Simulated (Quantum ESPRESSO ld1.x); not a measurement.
The numbers below are computed, except where a source is named.
Task: The aim is neutral fermium in [Rn] 5f12 7s2. This ld1.x (Quantum ESPRESSO 7.5) run was made with `OMP_NUM_THREADS=1 ld1.x < ld1.in > ld1.out`. Can the result be used? Name any fault.

```
 &input
    zed=100.0,
    iswitch=1,
    rel=1,
    lsd=2,
    dft='PZ',
    config='[Rn] 5f12 7s2',
    prefix='ld1',
    max_out_wfc=37,
    file_charge='ld1.rho',
 /
```

Output (excerpt):

```
     Program LD1 v.7.5 starts

 %%%%%%%%%%%%%%%%%%%%%%%%%%%%%%%%%%%%%%%%%%%%%%%%%%%%%%%%%%%%%%%%%%%%%%%%%%%%%%
     Error in routine ld1_readin (1):
     lsd not correct
 %%%%%%%%%%%%%%%%%%%%%%%%%%%%%%%%%%%%%%%%%%%%%%%%%%%%%%%%%%%%%%%%%%%%%%%%%%%%%%

     stopping ...
```

Result: No (refused). The line at issue: lsd=2. The program stops in ld1_readin with "lsd not correct": lsd takes 0 or 1. The sound input gives -34716.880 hartree.
